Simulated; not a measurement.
Results of a calculation; reference values are marked as such.
All-electron atom: No3+ in [Rn] 5f13 (the NIST ground configuration). Level of theory: scalar-relativistic Kohn-Sham, LB94 model potential, spin-polarised, spherical densities, finite nucleus; open shells are filled with parallel spins first (spin-orbit coupling, left out, can overturn this in heavy ions); Fermi nuclear charge, rms radius 5.9 fm (estimated from 0.836 A^(1/3) + 0.57 fm) (a radial shooting solver on a logarithmic mesh with Libxc functionals).

Radial electron density D(r) = 4 pi r^2 rho(r):

r (bohr),D(r) (e/bohr),spin D(r)
0.002441,95.47,-0.0000326
0.003281,118.9,-0.0000374
0.004377,139.1,-0.0000385
0.005884,151.8,-0.0000338
0.007848,152.0,-0.0000242
0.01055,141.4,-0.0000172
0.01407,132.4,-0.0000322
0.01892,142.9,-0.0000963
0.02524,176.7,-0.000210
0.03366,205.8,-0.000252
0.04525,193.9,0.000622
0.06036,165.5,0.00647
0.08115,182.3,0.0327
0.1082,202.3,0.108
0.1455,154.1,0.246
0.1941,135.4,0.335
0.2609,151.4,0.198
0.348,96.66,-0.00223
0.4642,56.54,0.261
0.6241,54.21,0.939
0.8323,37.66,1.17
1.119,21.43,0.794
1.493,11.11,0.332
2.007,3.668,0.0794
2.676,0.6348,0.0102
3.598,0.04087,0.000543
4.799,0.0008810,0.0000124

D(r) has 5 maxima, at r = 0.00685, 0.0362, 0.103, 0.247, 0.558 bohr, and minima at 0.0145, 0.0638, 0.179, 0.507 bohr, inside which lie 1.81, 10.66, 30.38, 63.84 electrons.

Timing: the calculation behind this took 3 s of wall time on one thread (processor not recorded).
